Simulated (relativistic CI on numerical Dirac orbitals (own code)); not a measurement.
# Sensitivity of the levels of Ds XVII to α and to the nuclear radius

Computed by Dirac-Coulomb-Breit CI, separate exchange-only KLI orbitals for each configuration, derivatives by finite differences, unscaled Slater integrals, QED left out (own radial code, finite nucleus).

Configurations in the expansion (outside the closed core [Xe] 4f14 5d10 6p6): 5f8 6s2, 5f10, 5f9 6s. Levels of other configurations are missing.

With x = (α/α₀)² − 1 an excitation energy changes as ω = ω₀ + qx; K = 2q/ω₀ is the relative enhancement. Terms are leading LS components, so labels can repeat. The field-shift factor is F = δν/δ⟨r²⟩ for the transition from the lowest level.

Lowest level 5f8 6s2 5G_6.

```csv
Level,ω₀ (cm⁻¹),q (cm⁻¹),F (GHz/fm²)
5f8 6s2 5D_4,6760.6,-4828,-0.833
5f8 6s2 3P_2,22123.0,428,4.15
5f8 6s2 7F_5,30588.8,39780,22.5
5f8 6s2 7F_3,36612.8,38600,23.1
5f8 6s2 5D_0,37912.4,18560,14.2
5f8 6s2 7F_6,39006.4,24950,17.7
5f8 6s2 7F_1,44959.5,42940,26.3
5f8 6s2 3H_4,50633.4,28020,21.1
5f8 6s2 5L_10,55781.2,29450,22.8
5f8 6s2 3I_7,56411.7,28220,22.4
5f8 6s2 5H_5,62206.2,32330,25.1
5f8 6s2 3K_8,62950.8,29960,24.3
5f8 6s2 5G_3,66006.7,33860,26.5
5f8 6s2 5L_9,66300.4,31820,25.7
5f8 6s2 3H_6,68863.9,30980,25.7
5f8 6s2 5G_5,69005.3,28390,24.5
5f8 6s2 3F_2,70428.5,38280,29.1
5f8 6s2 7F_4,70645.7,68810,42
5f8 6s2 7F_2,74364.0,51290,35.2
5f8 6s2 3I_7,74886.5,29650,26.3
5f8 6s2 5D_3,80598.2,34840,29.4
5f8 6s2 5F_4,81415.5,43320,33
5f8 6s2 3H_6,81514.4,48960,35.6
```

At this charge energies of transitions that change n are usually good to better than 1 %, and those within a shell (Δn = 0) to a few per cent. Terms inside the open d or f shell come out 10 to 20 % too wide with unscaled integrals.

Problem. Which transition from the lowest level has the largest |K|?

Solution. 5f8 6s2 7F_5 at 30588.8 cm⁻¹, K = 2.6.
